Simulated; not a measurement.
Geometry (Å), basis cc-pVQZ:
```xyz
8

C      0.00553     1.16156     0.13344
C      1.09369     0.28167     0.06718
N      0.67536    -0.98761    -0.09178
N     -0.68471    -0.97630    -0.13384
C     -1.09092     0.29983    -0.00038
H      0.01064     2.23542     0.25680
H      2.15218     0.50894     0.12700
H     -2.14717     0.54468    -0.00596
```

Output of a run of the program:

```
Functional definition: PBE
integrals: 1.64 GiB planned
2179 factors; integrals over basis functions are off by at most 1.1e-3 eV
0.64 GiB of the device are held for the grids
2.34 GiB of device memory are held for the factors and their scratch space
mean field: 3.37 GiB planned
mean field evaluation 1: about -6129.6083 eV, gradient 4.6e1 eV
mean field evaluation 2: about -6129.6135 eV, gradient 4.6e1 eV
mean field evaluation 4: about -6134.3333 eV, gradient 1.6e1 eV
mean field evaluation 8: about -6134.8381 eV, gradient 3.7e-1 eV
mean field evaluation 16: about -6134.8381 eV, gradient 1.4e-5 eV
mean field -6134.83811942 eV, -225.4511425462 hartree, gradient 2.6e-6 eV, S^2 0.000000; 0 other end points of the search recorded, 0 dependent functions left out
5 core orbitals not correlated
reference -6102.10118166 eV, -224.2480822731 hartree; 13, 13 occupied and 347, 347 virtual orbitals, 2179 factors
Total energy: -6142.44022574 eV, -225.7305148004 hartree
```

Problem. Write an input that produces this run.

Solution. Several could match; the one computed here: 
Input:
```yaml
crystal:
  periodic: [false, false, false]
  atoms:
    - {symbol: C, position_ang: [0.00552953, 1.16155526, 0.13343870]}
    - {symbol: C, position_ang: [1.09369188, 0.28167216, 0.06718058]}
    - {symbol: N, position_ang: [0.67536008, -0.98761051, -0.09177685]}
    - {symbol: N, position_ang: [-0.68470920, -0.97630420, -0.13383637]}
    - {symbol: C, position_ang: [-1.09092365, 0.29983296, -0.00037766]}
    - {symbol: H, position_ang: [0.01064159, 2.23541630, 0.25680315]}
    - {symbol: H, position_ang: [2.15218314, 0.50894187, 0.12699756]}
    - {symbol: H, position_ang: [-2.14716741, 0.54468256, -0.00595788]}
basis:
  gaussian:
    orbitals: cc-pVQZ
hamiltonian:
  xc: pbe
total_charge: -1
magnetization: {spin_polarized: false}
correlation: {method: rpa, electrons: outside_noble_gas}
```
